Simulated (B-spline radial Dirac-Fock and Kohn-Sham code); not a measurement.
These are calculated numbers from a radial B-spline solver; the model is independent-particle radiative and Coulomb Auger rates from relativistic LDA hole-state orbitals, with Dirac-Fock energies. Free neutral atoms.

Question: Order these holes by natural width, smallest first.
A. Bk K (1s)
B. Al K (1s)
C. Rf M5 (3d5/2)
D. As K (1s)
E. Yb M4 (3d3/2)

Answer: B (0.398 eV), D (2.05 eV), E (2.59 eV), C (5.20 eV), A (114 eV).
